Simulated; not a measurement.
All-electron atom: Ta in [Xe] 4f14 5d2 6s2 7s1 (not the ground configuration). Calculated with a radial shooting solver on a logarithmic mesh with Libxc functionals: non-relativistic Kohn-Sham, B86b exchange with PBE correlation, spin-unpolarised, spherical densities, point nucleus; relativity is left out, which matters for an element this heavy.

X-ray form factor f0, the Fourier transform of the density (f0(0) = 73):

sin(theta)/lambda (1/angstrom),f0 (electrons)
0.05,71.048
0.1,68.204
0.15,64.870
0.2,61.345
0.25,57.882
0.3,54.515
0.4,48.208
0.5,42.686
0.6,37.955
0.8,30.300
1,24.544
1.25,19.669
1.5,16.695
2,13.129

Time and hardware: the run behind this took 0.17 s (wall time) on one thread (processor not recorded).
